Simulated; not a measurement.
Reactions of ClGeH7Si2 (`Cl[SiH2][SiH2][GeH3]`).

Program: an electronic-structure code. Geometries: PBE0-D4/def2-TZVP. ΔE: electronic, gas phase. CCSD(T)/CBS adds triple-zeta CCSD(T) − MP2 to the extrapolated MP2 energy (def2 sets, frozen cores). This one scheme is used for every species. Double bonds are as drawn, so ΔE can hold a change between cis and trans. DFT in def2-TZVPP. For Ga, Ge outer-core shells are correlated without core-valence functions, which leaves a few kJ/mol of doubt a bond. Scalar relativity is left out up to krypton. One conformer a species, not always the lowest.

```tsv
reaction	PBE0-D4 (kJ/mol)	PBE-D4 (kJ/mol)	CCSD/CBS(def2) (kJ/mol)
`Cl[SiH2][SiH2][GeH3]` + `NCSCO` → `OC[S][GeH3]` + `NC[SiH2][SiH2]Cl`	-23	-19	-30
`Cl[SiH2][SiH2][GeH3]` + `[AlH2][SiH3]` → `[AlH2][SiH2][GeH3]` + `[SiH3][SiH2]Cl`	-2	-2	-2
`Cl[SiH2][SiH2][GeH3]` + `CCO[SiH3]` → `CCO[SiH2]Cl` + `[SiH3][SiH2][GeH3]`	-23	-23	-22
`Cl[SiH2][SiH2][GeH3]` + `[NH2][AlH2]` → `[AlH2][NH][SiH2]Cl` + `[SiH3][GeH3]`	-52	-46	-67
`Cl[SiH2][SiH2][GeH3]` + `C/C=N\[SiH3]` → `C/C=N\[SiH2]Cl` + `[SiH3][SiH2][GeH3]`	-22	-23	-20
`Cl[SiH2][SiH2][GeH3]` + `C#C` → `C#C[SiH2][GeH3]` + `[SiH3]Cl`	-19	-17	-30
`Cl[SiH2][SiH2][GeH3]` + `C=CCN` → `C=CCN[SiH2]Cl` + `[SiH3][GeH3]`	-59	-55	-70
`Cl[SiH2][SiH2][GeH3]` + `N[CH2][GaH][OH]` → `NC[SiH2][SiH2]Cl` + `[OH][GaH][GeH3]`	-29	-26	-30
`Cl[SiH2][SiH2][GeH3]` + `CC1[SiH2][SiH2]1` → `C[SiH2][SiH2]Cl` + `[GeH3][CH]1[SiH2][SiH2]1`	-26	-22	-38
`Cl[SiH2][SiH2][GeH3]` + `O[SiH2]F` → `F[SiH2][O][GeH3]` + `[SiH3][SiH2]Cl`	0	4	-14
```

Give the CCSD(T)/CBS values in the same order. (Best estimate.)

The calculation gave: -28, -2, -22, -65, -20, -28, -69, -28, -38, -11 kJ/mol.

Largest T1 diagnostic: 0.014, for `[OH][GaH][GeH3]`.

Wall times of runs on species here (4 to 14 atoms): PBE-D4/def2-TZVPP single point (27 runs), 0.4 to 23 s each on 2 to 4 threads, plus one NVIDIA H100 GPU for one of the runs; PBE0-D4/def2-TZVP vibrational analysis (19 runs), 6 s to 7.8 min each on 2 to 4 threads. They ran on various AMD EPYC, Arm Neoverse and Intel Xeon processors (where recorded). Some hosts and some GPUs were shared with other jobs. The program was a development build.
